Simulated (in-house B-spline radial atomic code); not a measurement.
Radial electron density of Bh⁺, [Rn] 5f14 6d4 7s2. All numbers are computed (scalar-relativistic (X2C) LC-wPBE, spin-polarised, spherical fractional occupations, exact exchange averaged over the configuration; Fermi nucleus of rms radius 5.97332 fm) with a B-spline radial code for spherical atoms, not measured.

One-electron X2C: radii and densities carry no picture-change correction, so inner-shell <1/r> comes out high (for 1s by about 2 % at Z = 33, 5 % at 54, 10 % at 75, 30 % at 118) and <r> low.

Columns: r (bohr), 4πr²n(r) (electrons per bohr), bar.

```
0.000187    17.92 ####
0.000235     23.1 #####
0.000297    29.53 ######
0.000374    37.18 #######
0.000471    46.36 #########
0.000593    57.24 ###########
0.000747    70.03 ##############
0.000941    84.76 #################
 0.00119    101.6 ####################
 0.00149    119.1 ########################
 0.00188    137.9 ############################
 0.00237    155.9 ###############################
 0.00299    171.6 ##################################
 0.00376    182.3 ####################################
 0.00474      186 #####################################
 0.00597    181.3 ####################################
 0.00753    168.8 ##################################
 0.00948    152.7 ###############################
  0.0119    141.1 ############################
   0.015    142.8 #############################
   0.019      164 #################################
  0.0239    196.2 #######################################
  0.0301    219.8 ############################################
  0.0379      215 ###########################################
  0.0478    186.8 #####################################
  0.0602    172.1 ##################################
  0.0758    194.7 #######################################
  0.0955    218.3 ############################################
    0.12    192.6 #######################################
   0.152    148.4 ##############################
   0.191    153.6 ###############################
   0.241    165.7 #################################
   0.303    121.8 ########################
   0.382    71.98 ##############
   0.481    64.75 #############
   0.606    62.27 ############
   0.763    44.94 #########
   0.962    28.49 ######
    1.21    17.71 ####
    1.53    9.921 ##
    1.92    5.366 #
    2.42    2.913 #
    3.05    1.416 
    3.85   0.4963 
    4.84   0.1145 
     6.1   0.0147 
    7.69 0.0009168 
    9.69 2.258e-05
```

On this grid the curve has 4 maxima, near 0.00474, 0.0301, 0.0955, 0.241 bohr.

The 7s down radial function P(r) = rR(r), positive near the nucleus:

```tsv
r (bohr)	P
0.000187	0.02784
0.000297	0.03567
0.000471	0.04451
0.000747	0.05432
0.00119	0.06452
0.00188	0.07318
0.00299	0.07713
0.00474	0.07031
0.00753	0.04467
0.0119	-0.004177
0.019	-0.06569
0.0301	-0.08787
0.0478	-0.007012
0.0758	0.115
0.12	0.02864
0.191	-0.1646
0.303	0.08382
0.481	0.16
0.763	-0.3147
1.21	-0.05034
1.92	0.6056
3.05	0.6093
4.84	0.2157
7.69	0.02238
```

The run behind this took 13 s on one thread (processor not recorded).
